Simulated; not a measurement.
Question: Charge is removed step by step from the 3s1/2 level of Fr, starting from [Rn] 7s1. Code: a radial shooting solver on a logarithmic mesh with Libxc functionals. Model: Dirac Kohn-Sham, LDA (Slater exchange, Perdew-Wang correlation), spin-unpolarised, spherical densities, finite nucleus; Fermi nuclear charge, rms radius 5.6951 fm. At the starting occupation the eigenvalue is -4553.8 eV. Estimate the energy to remove one whole electron from this level, the eigenvalue at the end, and how far E(n) bends from a straight line.

Answer: Delta-SCF 4593.9 eV; final eigenvalue -4634.3 eV; the deviation from the straight line is -10.067 eV at 0.5 electron removed, the largest on the grid computed. Slater's transition state (half an electron removed) gives 4593.7 eV. Integrating minus the eigenvalue over the occupation (Janak's theorem) gives 4593.9 eV. The mean slope of the eigenvalue, de/dn, is 80.5 eV per electron.

Timing: 5 timed runs behind this took 0.13 to 0.15 s of wall time each (median 0.14 s), on one thread (processor not recorded).
